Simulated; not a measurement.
Values are calculated unless marked as measured or tabulated.
Species: Br II. Configuration: [Ar] 3d10 4s2 4p4.

Code: a radial shooting solver on a logarithmic mesh with Libxc functionals. Model: Dirac Kohn-Sham, PBE, spin-unpolarised, spherical densities, point nucleus; open shells are shared between the two j in proportion to 2j + 1; speed of light set to 274.072 atomic units (2 times the physical value, a model run).

Energy parts (eV):
| part | energy |
|---|---|
| total | -70241.331 |
| kinetic | 70640.071 |
| electron-nucleus | -167990.932 |
| Hartree | 29582.342 |
| exchange-correlation | -2472.812 |

Orbitals (lengths in bohr, moments of r in powers of bohr; <r^-3> diverges for s and p1/2):
orbital     occ.  eigenvalue (eV)      <r>   <1/r>  <r^-3>     <r^2>
1s1/2          2        -13154.21  0.04345   34.78       -  0.002532
2s1/2          2        -1705.157   0.1926   7.721       -   0.04370
2p1/2          2        -1537.771   0.1661   7.697       -   0.03373
2p3/2          4        -1526.233   0.1670   7.635    1273   0.03409
3s1/2          2        -242.8695   0.5597   2.545       -    0.3602
3p1/2          2        -184.4047   0.5658   2.431       -    0.3749
3p3/2          4        -182.7530   0.5684   2.416   183.5    0.3783
3d3/2          4         -79.2781   0.5875   2.160   23.44    0.4277
3d5/2          6         -79.0047   0.5885   2.156   23.25    0.4292
4s1/2          2         -29.8008    1.656  0.8000       -     3.127
4p1/2    1.33333         -17.5717    1.961  0.6690       -     4.452
4p3/2    2.66667         -17.4334    1.970  0.6655   15.44     4.493

The highest occupied level is 4p3/2 at -17.433 eV. The density falls to 0.001 e/bohr^3 at r = 3.83 bohr.

The run behind this took 0.11 s on one thread (processor not recorded).
